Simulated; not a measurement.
Breaking the K1–H2 bond in KH (multiplicity 1 held). Energies count from the point at 2.265 Å.


Restricted levels (R-, RO-) in cc, def2 and unpolarised 6-31G sets keep to the state of the molecule at rest. Unrestricted levels (U-) break spin symmetry where that is lower. With two correlated electrons CCSD equals full CI. Levels need not reach the same state.

Correlated levels freeze the cores.

Run with an electronic-structure code (Gaussian orbitals). Values without a source in brackets are computed.

```
level                  energy at R = 9.062 Å (kcal/mol)
---------------------  --------------------------------
R-HF/def2-TZVPP                                   85.14
R-r2SCAN/def2-TZVPP                               58.17
U-wB97X-V/def2-TZVPP                              43.43
R-MP2/def2-TZVPP                                  53.08
R-SCS-MP2/def2-TZVPP                              46.67
U-SCS-MP2/def2-TZVPP                                [?]
R-CCSD/def2-TZVPP                                 40.21
R-CCSDT/def2-TZVPP                                40.21
R-CCSDT(Q)/def2-TZVPP                             40.21
```

Question: Fill in the missing entries.

Answer: 
- U-SCS-MP2/def2-TZVPP, energy at R = 9.062 Å (kcal/mol): 37.93

Doubts at one or more of the structures used: a restricted determinant that unrestricted orbitals would lower (R-HF/def2-TZVPP, R-r2SCAN/def2-TZVPP, R-MP2/def2-TZVPP, R-SCS-MP2/def2-TZVPP, R-CCSD/def2-TZVPP, R-CCSDT/def2-TZVPP, R-CCSDT(Q)/def2-TZVPP); a spin-contaminated determinant (U-wB97X-V/def2-TZVPP, U-SCS-MP2/def2-TZVPP); other coupled-cluster roots lie near (R-CCSD/def2-TZVPP, R-CCSDT/def2-TZVPP, R-CCSDT(Q)/def2-TZVPP); T1 above 0.05 (R-CCSD/def2-TZVPP, R-CCSDT/def2-TZVPP, R-CCSDT(Q)/def2-TZVPP).

The program is a code for electronic structure.
